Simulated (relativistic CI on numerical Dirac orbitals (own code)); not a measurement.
## Radial parameters of U XLVI

These numbers are calculated, not measured: Dirac-Coulomb-Breit CI, KLI orbitals optimised for each configuration, QED by a radiative potential, unscaled Slater integrals (own radial code, finite nucleus).

Slater integrals F^k, G^k are unscaled and averaged over j, outside the closed core [Ar] 3d10; ζ comes from projecting the Hamiltonian with its Breit term on Σ l·s of the shell.

- 4s²4p⁶4d¹⁰4f: ζ(4f) = 35052 cm⁻¹; <r>(4f) = 0.2975, <r^2>(4f) = 0.1004 (bohr units).
- 4s²4p⁶4d⁹4f²: ζ(4d) = 170710, F^2(4f,4f) = 357780, F^4(4f,4f) = 234840, F^6(4f,4f) = 172280, F^2(4d,4f) = 314100, F^4(4d,4f) = 203850, G^1(4d,4f) = 314930, G^3(4d,4f) = 219380, G^5(4d,4f) = 161860, ζ(4f) = 34801 cm⁻¹; <r>(4d) = 0.3209, <r^2>(4d) = 0.1179, <r>(4f) = 0.2979, <r^2>(4f) = 0.1006 (bohr units).
- 4s²4p⁵4d¹⁰4f²: ζ(4p) = 1.4578e+06, F^2(4f,4f) = 357730, F^4(4f,4f) = 234800, F^6(4f,4f) = 172260, F^2(4p,4f) = 319370, G^2(4p,4f) = 250040, G^4(4p,4f) = 184300, ζ(4f) = 34697 cm⁻¹; <r>(4p) = 0.3178, <r^2>(4p) = 0.1148, <r>(4f) = 0.2979, <r^2>(4f) = 0.1007 (bohr units).

Averages of the first 10 configurations, taken without configuration mixing, which lowers the lowest level and can move excited configurations by several eV; other configurations of the list can lie among them:

| Configuration | Parity | States | Average energy above the lowest level (eV) |
| --- | --- | --- | --- |
| 4s²4p⁶4d¹⁰4f | odd | 14 | 9.5 |
| 4s²4p⁶4d⁹4f² | even | 910 | 336.7 |
| 4s²4p⁵4d¹⁰4f² | odd | 546 | 722.0 |
| 4s²4p⁶4d¹⁰5s | even | 2 | 445.0 |
| 4s²4p⁶4d¹⁰5p | odd | 6 | 591.0 |
| 4s4p⁶4d¹⁰4f² | even | 182 | 1068.9 |
| 4s²4p⁴4d¹⁰4f³ | odd | 5460 | 1435.7 |
| 4s²4p⁶4d¹⁰5d | even | 10 | 754.6 |
| 4s²4p⁶4d⁹4f5s | odd | 280 | 768.3 |
| 4s²4p⁶4d⁸4f²5s | even | 8190 | 1095.0 |

Cost: the run behind this took 3.2 s of wall time on one thread (processor not recorded).
